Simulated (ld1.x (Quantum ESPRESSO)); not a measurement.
## Building the PAW potential for Sc (Z = 21) (LDA (PZ), scalar-relativistic).

scandium, PAW, made with ld1.x (Quantum ESPRESSO) 7.5 (LDA (PZ), scalar-relativistic). Core [Ar], reference 3d1 4s2 4p0. Waves: 4s (bound): rcut 2.65, rcutus 3.05 bohr; 4s channel at 0.7 Ry: rcut 2.65, rcutus 3.05 bohr; 4p (bound, empty): rcut 3.80, rcutus 4.30 bohr; 4p channel at 2.6 Ry: rcut 3.80, rcutus 4.30 bohr; 3d (bound): rcut 1.50, rcutus 1.90 bohr; 3d channel at 1.15 Ry: rcut 1.50, rcutus 1.90 bohr. Local part: all-electron potential smoothed inside 2.65 bohr (lloc = -1). Core correction: Bessel-smoothed model core inside 1.95 bohr. Augmentation charge: BESSEL, radius 1.10 bohr.

All-electron outer shells of the reference configuration (LDA (PZ), scalar-relativistic, ld1.x):

| shell | level (eV) | outermost node (bohr) | outermost maximum (bohr) |
| --- | --- | --- | --- |
| 3s | -54.71 | 0.42 | 0.92 |
| 3p | -33.56 | 0.39 | 0.97 |
| 4s | -4.30 | 1.33 | 3.06 |
| 3d | -3.42 | – | 1.10 |
| 4p | -1.52 | 1.49 | 4.03 |

Results:

- Cutoffs needed: 25 Ry and 30 Ry (the cutoffs (Ry, on a coarse ladder) from which the occupation-weighted sum of valence levels, in a spherical-Bessel basis at the reference potential, stays within 10 and 1 mRy of its value at 400 Ry)
- Ghost test: no extra level below or beside the all-electron valence levels (s, p, d, f tested) (spherical-Bessel basis up to 400 Ry, 20 bohr box)
- Configuration tests: test run stopped at test 5 of 9 (negative rho)
- Lowest eigenvalue of the overlap operator: 0.38 (p channel)

Generation and tests took about 2 s on one core of a shared server CPU.
